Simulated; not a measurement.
## Ligand exchange: B(CH3)2(NH2) + Si(CH3)(NH2)2(SiH3) → B(CH3)2(SiH3) + Si(CH3)(NH2)3

Species: B(CH3)2(NH2), singlet; Si(CH3)(NH2)2(SiH3), singlet; B(CH3)2(SiH3), singlet; Si(CH3)(NH2)3, singlet. The partners trade NH2 for SiH3: B–NH2 and Si–SiH3 bonds give way to B–SiH3 and Si–NH2.

Shapes, held fixed at every level: PBE0-D4/def2-TZVP. Flexible molecules stand in one conformer, not always the lowest. Programs: an electronic-structure code. Electronic energies: no zero-point or thermal term.

```
               level                    kind  ΔE (kJ/mol)  less CCSD(T)/CBS estimate
       HF/def2-TZVPP            Hartree–Fock        +69.5                       -6.7
   PBE-D4/def2-TZVPP                     GGA        +88.6                      +12.4
r2SCAN-D4/def2-TZVPP                meta-GGA        +79.8                       +3.6
  PBE0-D4/def2-TZVPP           global hybrid        +84.5                       +8.3
  wB97M-V/def2-TZVPP  range-separated hybrid        +76.0                       -0.2
  CCSD(T)/def2-TZVPP   coupled cluster or CI        +77.8                       +1.6
     CCSD/def2-TZVPP   coupled cluster or CI        +75.8                       -0.4
CCSD(T)/CBS estimate   coupled cluster or CI        +76.2                        0.0
```

The highest level, CCSD(T)/CBS estimate, gives ΔE = +76.2 kJ/mol; the levels span +69.5 to +88.6. The column of differences is taken from that level and isn't an error. No measured value is set beside it here. The CBS estimate extrapolates MP2 from def2-TZVPP and def2-QZVPP and adds CCSD(T) − MP2 in the triple-zeta set, cores frozen.

Timing: 23 of the runs behind this (inputs of 12 to 15 atoms) needed 1.8 s to 3.2 min of wall time each (median 4 s), on 2 to 4 threads of various AMD EPYC, Arm Neoverse and Intel Xeon processors (where recorded), plus one NVIDIA H100 GPU for 5 of the runs. Some hosts and some GPUs were shared with other jobs. The program was a development build.
